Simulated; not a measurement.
All-electron atom: Lr73+ in [Ar] 3d10 4s2 (the NIST ground configuration).

All-electron calculation, scalar-relativistic Kohn-Sham, r2SCAN, spin-polarised, spherical densities, finite nucleus; meta-GGA in the generalised Kohn-Sham scheme; Fermi nuclear charge, rms radius 5.95 fm (estimated from 0.836 A^(1/3) + 0.57 fm). Program: a radial shooting solver on a logarithmic mesh with Libxc functionals.

Energy parts (eV):
| part | energy |
|---|---|
| total | -880810.87 |
| kinetic | 1125571.71 |
| electron-nucleus | -2118282.73 |
| Hartree | 122230.11 |
| exchange-correlation | -10329.96 |

Orbitals (lengths in bohr, moments of r in powers of bohr; <r^-3> diverges for s and p1/2):
| orbital | occ. | eigenvalue (eV) | <r^-3> |
|---|---|---|---|
| 1s | 2 | -159023.6 | - |
| 2s | 2 | -35177.51 | - |
| 2p | 6 | -28905.65 | 78620 |
| 3s | 2 | -12657.57 | - |
| 3p | 6 | -10925.64 | 20980 |
| 3d | 10 | -9738.709 | 2082 |
| 4s | 2 | -6278.671 | - |

The highest occupied level is 4s at -6278.7 eV. The electron density at the nucleus is 1.784e+07 e/bohr^3 (large components only). For comparison, the ionisation energy in NIST's Atomic Spectra Database is 6290 eV (theoretical). In exact Kohn-Sham theory the highest level is minus the ionisation energy, but local and semilocal functionals leave it too shallow, through self-interaction and a potential that decays too fast; potentials with the right tail come closer. Summed over all electrons, <r^2> = 0.4566 bohr^2, which gives a Langevin (diamagnetic) susceptibility term of -0.362 x 10^-6 cm^3/mol. The density falls to 0.001 e/bohr^3 at r = 0.61 bohr.

Beside tabulated values, note that scalar-relativistic runs lack spin-orbit coupling.

Timing: the run behind this took 0.13 s of wall time on one thread (processor not recorded).
